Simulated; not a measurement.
`[CH3][Ga]([F])[SH]` and `[CH3][Ga]([F])[SeH]` differ in one element.

PBE0-D4/def2-TZVP geometries, multiplicity 1. Each molecule was computed in one conformer, which needn't be the lowest.

Scalar relativity is left out up to krypton.

| property | `[CH3][Ga]([F])[SH]` |
| --- | --- |
| HOMO–LUMO gap (PBE/def2-TZVPP) / eV | 5.14 |
| HOMO energy (PBE/def2-TZVPP) / eV | -6.64 |
| HOMO energy (PBE0/def2-TZVPP) / eV | -7.87 |
| LUMO energy (B3LYP/def2-TZVPP) / eV | -0.98 |
| LUMO energy (PBE0/def2-TZVPP) / eV | -0.71 |
| zero-point energy (PBE0-D4/def2-TZVP) / kJ/mol | 124.6 |

Task: What does the change do to each property? (An estimate is asked.)

Result: The calculation gave: 
```json
{"property": "HOMO–LUMO gap (PBE/def2-TZVPP) / eV", "`[CH3][Ga]([F])[SeH]`": "4.75", "shift": "-0.39"}
{"property": "HOMO energy (PBE/def2-TZVPP) / eV", "`[CH3][Ga]([F])[SeH]`": "-6.30", "shift": "0.34"}
{"property": "HOMO energy (PBE0/def2-TZVPP) / eV", "`[CH3][Ga]([F])[SeH]`": "-7.44", "shift": "0.43"}
{"property": "LUMO energy (B3LYP/def2-TZVPP) / eV", "`[CH3][Ga]([F])[SeH]`": "-1.05", "shift": "-0.07"}
{"property": "LUMO energy (PBE0/def2-TZVPP) / eV", "`[CH3][Ga]([F])[SeH]`": "-0.78", "shift": "-0.07"}
{"property": "zero-point energy (PBE0-D4/def2-TZVP) / kJ/mol", "`[CH3][Ga]([F])[SeH]`": "121.3", "shift": "-3.3"}
```

With PBE0 the HOMO rises by 0.43 eV and the LUMO falls by 0.07 eV, so the gap narrows by about 0.50 eV. PBE moves the HOMO by 0.34 eV and ωB97M-V by 0.48 eV.

B3LYP here is the variant with VWN-RPA as its local correlation; programs differ in this.

Spin–orbit coupling is left out; it splits and shifts lone-pair levels of the heavy atoms by tenths of an eV.

Positive LUMOs are unbound, so they and the gaps depend on the basis.

Wall-clock times of runs on species here (8 atoms): PBE0-D4/def2-TZVPP single point (2 runs), 2.4 to 5.5 s each on 2 to 4 threads; PBE0-D4/def2-TZVP vibrational analysis (2 runs), 85 to 93 s each on 2 to 4 threads, plus one NVIDIA H100 GPU for one of the runs. They ran on AMD EPYC 7R13 or Arm Neoverse V1 (where recorded). Some hosts and some GPUs were shared, and the program was a development build.
